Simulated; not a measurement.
Species: methoxy(dimethyl)borane, C₃H₉BO (charge 0, singlet). 
Coordinates optimised at B3LYP-D3(BJ)/def2-TZVP:
SMILES: CB(OC)C
```xyz
14

C      1.7105    -0.9616    -0.0297
O      0.9222     0.1514     0.3700
B     -0.3942     0.2818     0.0415
C     -1.1348    -0.8163    -0.8191
C     -1.1212     1.5735     0.5636
H      1.3128    -1.8943     0.3768
H      1.7565    -1.0442    -1.1180
H      2.7167    -0.8077     0.3567
H     -2.1815    -0.5736    -1.0038
H     -1.1018    -1.7949    -0.3275
H     -0.6486    -0.9554    -1.7909
H     -1.9841     1.3027     1.1819
H     -1.5321     2.1455    -0.2755
H     -0.4715     2.2292     1.1442
```

Atomisation energy built up term by term with the program (kcal/mol; UHF references for open shells; valence terms freeze the core; atomic spin-orbit terms are left out). CBS marks a two-point X^-3 extrapolation of the correlation energy; Hartree-Fock from the larger set.

```json
[
 {"term": "Hartree-Fock", "basis": "cc-pVQZ", "kcal/mol": "1013.36"},
 {"term": "CCSD correlation", "basis": "CBS(cc-pVTZ,cc-pVQZ)", "kcal/mol": "___"},
 {"term": "(T)", "basis": "CBS(cc-pVTZ,cc-pVQZ)", "kcal/mol": "___"},
 {"term": "core correlation", "basis": "cc-pwCVTZ", "kcal/mol": "5.14"},
 {"term": "scalar relativity (X2C)", "basis": "cc-pVTZ-DK against cc-pVTZ", "kcal/mol": "-0.92"},
 {"term": "sum: De", "basis": "", "kcal/mol": "___"}
]
```

Question: Fill in the missing entries.

Answer: 
- CCSD correlation, kcal/mol: 296.68
- (T), kcal/mol: 17.05
- sum: De, kcal/mol: 1331.3
